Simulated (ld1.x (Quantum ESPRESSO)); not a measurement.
How hard is this francium RRKJ potential?

francium, norm-conserving RRKJ (Kleinman–Bylander form), made with ld1.x (Quantum ESPRESSO) 7.5 (PBE, fully relativistic). Core [Xe] 4f14 5d10 6s2, reference 6p6 7s1 7p0. Waves: 6p (bound): rc 3.85 bohr; 6d channel at 0.25 Ry: rc 3.30 bohr; 7s (bound): rc 3.10 bohr. Local part: the s channel. Core correction: none.

Open shells are filled in proportion to 2j + 1 (rel_dist='average').

The pseudo-atom Hamiltonian at the reference potential is diagonalised in spherical Bessel functions j_l(qr) that vanish at 20 bohr, with q² up to the cutoff. All-electron valence levels (Ry): 6p1/2 -1.1431, 7p1/2 -0.0557, 6p3/2 -0.8087, 7p3/2 -0.0410, 7s -0.1596.

Q: How do the lowest levels (Ry) of each channel move with the cutoff, and are there ghosts?

A:

```csv
cutoff (Ry),p1/2 #1,p1/2 #2,p3/2 #1,p3/2 #2,p3/2 #3,d3/2 #1,d3/2 #2,d5/2 #1,d5/2 #2,s #1,s #2,f #1,f #2,Σ f·Δε (mRy)
8,-1.1425,-0.0476,-0.8086,-0.0371,0.0705,-0.0181,0.0619,-0.0127,0.0662,-0.1587,0.0094,0.0779,0.1941,2.2
10,-1.1430,-0.0476,-0.8087,-0.0372,0.0705,-0.0181,0.0619,-0.0128,0.0661,-0.1589,0.0089,0.0779,0.1941,0.7
12,-1.1430,-0.0476,-0.8087,-0.0372,0.0704,-0.0182,0.0618,-0.0129,0.0660,-0.1589,0.0088,0.0779,0.1941,0.7
15,-1.1431,-0.0478,-0.8087,-0.0373,0.0703,-0.0184,0.0617,-0.0131,0.0659,-0.1589,0.0087,0.0779,0.1941,0.7
400,-1.1431,-0.0478,-0.8087,-0.0373,0.0703,-0.0184,0.0617,-0.0131,0.0659,-0.1596,0.0084,0.0779,0.1941,0.0
```

Result: no extra level below or beside the all-electron valence levels (p1/2, p3/2, d3/2, d5/2, s, f tested); 10 mRy is reached at 8 Ry and 1 mRy at 10 Ry.

Its largest configuration-test error is +503 meV.

The run behind this took 1.6 s of wall time on one thread (processor not recorded).
